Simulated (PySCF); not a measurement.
Species: C₂H₁₀B₄Si.
Structure used (PBE0-D3(BJ)/def2-SVP), in Å, numbered top down from 1:
```xyz
17
C2H10B4Si angstrom
C     -0.4105   -1.1316   -0.6540
B     -0.6659    0.0796    0.2455
B      1.4718    0.2727   -1.4952
B      0.6379    1.2035   -0.2263
B      1.0198   -0.4639    0.0657
C      0.6884   -1.0336   -1.5469
H     -0.8286   -2.1178   -0.4319
Si    -1.8361    0.1795    1.8740
H     -2.5374    1.5006    1.9626
H     -1.0605    0.0003    3.1424
H     -2.8860   -0.8892    1.8373
H      2.5489    0.5200   -1.9593
H      0.9864    2.2071    0.3257
H      1.7285   -0.9686    0.8867
H      1.1004   -1.9462   -1.9878
H     -0.6982    1.2264   -0.4165
H      0.7125    1.3606   -1.5615
```

The closed-shell ground state was solved at several levels (PySCF, density fitting, gas phase, non-relativistic).

```csv
level,basis functions,total energy (Eh),HOMO (eV),LUMO (eV),gap (eV),dipole (D)
KT2/pcSseg-1,176,-477.1134,-6.76,-1.59,5.17,1.53
wB97X-D/def2-SVPD,224,-470.8507,-9.54,1.03,10.57,1.65
```

Q: What might PBE0/pcSseg-1 (176 basis functions) give for the same quantities?

A: Total energy -470.7251 Eh, HOMO -7.79 eV, LUMO -0.69 eV, gap 7.10 eV, dipole 1.62 D.

Q: Over all these levels, which gives the widest orbital gap and which the narrowest?

A: wB97X-D/def2-SVPD (range-separated hybrid) has the widest, 10.57 eV, and KT2/pcSseg-1 (GGA) the narrowest, 5.17 eV. Functional and basis both differ between the two, so the spread mixes both effects.

Q: How far do the dipole and the HOMO energy spread over the levels?

A: The dipole runs from 1.53 to 1.65 D (mean 1.60 D) and the HOMO from -9.54 to -6.76 eV.

One conformer stands for the species.

Note: wB97X-D ran without an empirical dispersion term, which enters the total energy and its gradient alone.

Wall-clock times with 17 atoms in the input: PBE0/pcSseg-1 NMR shielding, 29 s; KT2/pcSseg-1 NMR shielding, 32 s; TDDFT wB97X-D/def2-SVPD, 2.3 min. They ran on one thread of Arm Neoverse V1. The times give a sense of scale, and aren't a controlled comparison. The hosts were shared, so the times are rough.
